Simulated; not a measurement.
Computed with an electronic-structure code on PBE0-D4/def2-TZVP structures; ΔE is electronic, products minus reactants. CCSD(T)/CBS adds triple-zeta CCSD(T) − MP2 to the extrapolated MP2 energy (def2 sets, frozen cores). This one scheme is used for every species. Functionals use def2-TZVPP. B3LYP here is the variant with VWN-RPA as its local correlation; programs differ in this. One conformer a species, not always the lowest.

Reaction (ligand exchange at the Si–C bond): `O[Si](O)(F)C[SiH2]Cl` + `NC[SiH3]` → `[SiH3]CN[SiH2]Cl` + `C[Si](O)(O)F`

```
             level  ΔE (kJ/mol)  difference from CCSD(T)/CBS
            PBE-D4        -46.7                          4.5
         r2SCAN-D4        -50.7                          0.5
           PBE0-D4        -46.9                          4.3
          B3LYP-D4        -53.4                         -2.2
           ωB97X-V        -49.9                          1.3
           ωB97M-V        -49.6                          1.6
            B2PLYP        -57.2                         -6.0
               PBE        -50.1                          1.1
            r2SCAN        -51.4                         -0.2
              PBE0        -49.9                          1.3
             B3LYP        -59.1                         -7.9
     HF/def2-TZVPP        -62.4                        -11.2
    MP2/def2-TZVPP        -53.0                         -1.8
SCS-MP2/def2-TZVPP        -55.2                         -4.0
   CCSD/def2-TZVPP        -52.6                         -1.4
CCSD(T)/def2-TZVPP        -51.1                          0.1
     HF/def2-QZVPP        -63.2                        -12.0
    MP2/def2-QZVPP        -53.3                         -2.1
SCS-MP2/def2-QZVPP        -55.5                         -4.3
      HF/CBS(def2)        -63.3                        -12.1
     MP2/CBS(def2)        -53.1                         -1.9
    CCSD/CBS(def2)        -52.7                         -1.5
       CCSD(T)/CBS        -51.2                            0
```

Largest T1 diagnostic among the species: 0.011.

The D4 term adds +5.6 kJ/mol with B3LYP and +3.0 kJ/mol with PBE0; it sums over pairs of atoms, weighted by their polarisabilities, and B3LYP, whose exchange is more repulsive, gets the larger term. In def2-TZVPP, CCSD(T) changes the Hartree–Fock value by +11.3 kJ/mol (the triples alone add +1.5 kJ/mol) and MP2 changes it by +9.4 kJ/mol.

CCSD(T)/CBS has its own doubt, a few kJ/mol and more with outer-core shells, so smaller differences from it don't rank the levels.

Wall-clock times of runs on species here (10 to 13 atoms): PBE-D4/def2-TZVPP single point (4 runs), 2 to 4.2 s each on 2 to 4 threads, plus one NVIDIA H100 GPU for one of the runs; wB97X-V/def2-TZVPP single point (4 runs), 5.5 to 13 s each on 2 to 4 threads, plus one NVIDIA H100 GPU for one of the runs; MP2/def2-QZVPP single point (3 runs), 6 to 50 s each on 2 to 4 threads, plus one NVIDIA H100 GPU for one of the runs; PBE0-D4/def2-TZVP vibrational analysis (2 runs), 81 s to 1.8 min each on 2 threads, plus one NVIDIA H100 GPU for one of the runs. They ran on various AMD EPYC and Arm Neoverse processors. The hosts and some GPUs were shared with other jobs. The program was a development build.
